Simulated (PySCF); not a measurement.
C₂H₁₀BN, charge -1, doublet, at the geometry of the source list (a state made from the parent by changing its charge; the spin is typed, not shown lowest) (in this run its highest filled SCF level lies above zero, so its values depend strongly on the basis, on diffuse functions most of all); PBE/STO-3G (PySCF).

PySCF was given this input:
```python
from pyscf import gto, scf, dft

mol = gto.Mole()
mol.atom = '''
    B     1.254600    0.282200    0.816900
    H     1.849000   -0.723300    1.065500
    H     1.762900    0.917500   -0.054900
    H     1.034600    0.930100    1.796600
    C    -0.107100   -1.141100   -0.837500
    N    -0.217400   -0.189400    0.258000
    C    -1.038500    0.953500   -0.113200
    H    -1.089700   -1.478700   -1.181600
    H     0.417600   -0.663300   -1.663600
    H     0.478500   -1.999100   -0.515800
    H    -0.638800   -0.653200    1.058500
    H    -2.040800    0.648400   -0.429200
    H    -0.550500    1.482200   -0.930800
    H    -1.114400    1.634100    0.731300
'''
mol.basis = 'sto-3g'
mol.charge = -1
mol.spin = 1
mol.verbose = 4
mol.build()

mf = dft.UKS(mol)
mf.xc = 'pbe'
mf.kernel()
```

Q: What does PySCF print? Leave out banner, timings and long lists.

A: 
```
PySCF version 2.14.0

[INPUT] verbose = 4
[INPUT] num. atoms = 14
[INPUT] num. electrons = 35
[INPUT] charge = -1
[INPUT] spin (= nelec alpha-beta = 2S) = 1
[INPUT] symmetry False subgroup None
[INPUT] Mole.unit = angstrom
[INPUT] Symbol           X                Y                Z      unit          X                Y                Z       unit  Magmom
[INPUT]  1 B      1.254600000000   0.282200000000   0.816900000000 AA    2.370850395879   0.533280712352   1.543717271157 Bohr   0.0
[INPUT]  2 H      1.849000000000  -0.723300000000   1.065500000000 AA    3.494103604321  -1.366838905898   2.013503185724 Bohr   0.0
[INPUT]  3 H      1.762900000000   0.917500000000  -0.054900000000 AA    3.331398184996   1.733823719288  -0.103745964239 Bohr   0.0
[INPUT]  4 H      1.034600000000   0.930100000000   1.796600000000 AA    1.955110648475   1.757634268458   3.395081955394 Bohr   0.0
[INPUT]  5 C     -0.107100000000  -1.141100000000  -0.837500000000 AA   -0.202389667941  -2.156366480741  -1.582645629323 Bohr   0.0
[INPUT]  6 N     -0.217400000000  -0.189400000000   0.258000000000 AA   -0.410826459480  -0.357914127993   0.487549340138 Bohr   0.0
[INPUT]  7 C     -1.038500000000   0.953500000000  -0.113200000000 AA   -1.962480580361   1.801853859773  -0.213916997301 Bohr   0.0
[INPUT]  8 H     -1.089700000000  -1.478700000000  -1.181600000000 AA   -2.059234557939  -2.794338020394  -2.232900388786 Bohr   0.0
[INPUT]  9 H      0.417600000000  -0.663300000000  -1.663600000000 AA    0.789149629618  -1.253455338424  -3.143748380826 Bohr   0.0
[INPUT] 10 H      0.478500000000  -1.999100000000  -0.515800000000 AA    0.904233950604  -3.777751495618  -0.974720735051 Bohr   0.0
[INPUT] 11 H     -0.638800000000  -0.653200000000   1.058500000000 AA   -1.207157048372  -1.234369104566   2.000275102852 Bohr   0.0
[INPUT] 12 H     -2.040800000000   0.648400000000  -0.429200000000 AA   -3.856553075012   1.225298419168  -0.811070452663 Bohr   0.0
[INPUT] 13 H     -0.550500000000   1.482200000000  -0.930800000000 AA   -1.040294231573   2.800952061830  -1.758957076745 Bohr   0.0
[INPUT] 14 H     -1.114400000000   1.634100000000   0.731300000000 AA   -2.105910793215   3.088001460152   1.381956714894 Bohr   0.0

nuclear repulsion = 136.792257595923
number of shells = 22
number of NR pGTOs = 90
number of NR cGTOs = 30
basis = sto-3g
ecp = {}

******** <class 'pyscf.dft.uks.UKS'> ********
method = UKS
initial guess = minao
damping factor = 0
level_shift factor = 0
DIIS = <class 'pyscf.scf.diis.CDIIS'>
diis_start_cycle = 1
diis_space = 8
diis_damp = 0
SCF conv_tol = 1e-09
SCF conv_tol_grad = None
SCF max_cycles = 50
direct_scf = True
direct_scf_tol = 1e-13
number electrons alpha = 18  beta = 17
XC library pyscf.dft.libxc version 7.1.2
    S. Lehtola, C. Steigemann, M. J. T. Oliveira, and M. A. L. Marques,  SoftwareX 7, 1–5 (2018)
XC functionals = pbe
    J. P. Perdew, K. Burke, and M. Ernzerhof,  Phys. Rev. Lett. 77, 3865 (1996)
    J. P. Perdew, K. Burke, and M. Ernzerhof,  Phys. Rev. Lett. 78, 1396 (1997)
    J. P. Perdew, K. Burke, and M. Ernzerhof,  Phys. Rev. Lett. 77, 3865 (1996)
    J. P. Perdew, K. Burke, and M. Ernzerhof,  Phys. Rev. Lett. 78, 1396 (1997)
radial grids:
    Treutler-Ahlrichs [JCP 102, 346 (1995); DOI:10.1063/1.469408] (M4) radial grids

becke partition: Becke, JCP 88, 2547 (1988); DOI:10.1063/1.454033
pruning grids: <function nwchem_prune>
grids dens level: 3
symmetrized grids: False
atomic radii adjust function: <function treutler_atomic_radii_adjust>
small_rho_cutoff = 0
Set gradient conv threshold to 3.16228e-05
tot grids = 154264
init E= -159.637680313063

cycle= 1 E= -159.075158366382  delta_E= 0.563  |g|= 0.363  |ddm|= 3.53
cycle= 2 E= -159.056362370293  delta_E= 0.0188  |g|= 0.465  |ddm|= 3.49
cycle= 3 E= -159.216515019443  delta_E= -0.16  |g|= 0.112  |ddm|= 1.99
cycle= 4 E= -159.226830623214  delta_E= -0.0103  |g|= 0.0522  |ddm|= 0.787
cycle= 5 E= -159.228006397204  delta_E= -0.00118  |g|= 0.0315  |ddm|= 0.703
cycle= 6 E= -159.229062296099  delta_E= -0.00106  |g|= 0.0069  |ddm|= 0.391
cycle= 7 E= -159.229105751255  delta_E= -4.35e-05  |g|= 0.00257  |ddm|= 0.0797
cycle= 8 E= -159.229103685282  delta_E= 2.07e-06  |g|= 0.00301  |ddm|= 0.0277
cycle= 9 E= -159.229111989084  delta_E= -8.3e-06  |g|= 0.000388  |ddm|= 0.0204
cycle= 10 E= -159.229112130659  delta_E= -1.42e-07  |g|= 0.000197  |ddm|= 0.00595
cycle= 11 E= -159.229112183525  delta_E= -5.29e-08  |g|= 2.35e-05  |ddm|= 0.00251
cycle= 12 E= -159.229112184191  delta_E= -6.66e-10  |g|= 3.2e-06  |ddm|= 0.000195
Extra cycle  E= -159.229112184175  delta_E= 1.59e-11  |g|= 5.17e-06  |ddm|= 5.59e-05
converged SCF energy = -159.229112184175  <S^2> = 0.75107675  2S+1 = 2.0010765
```
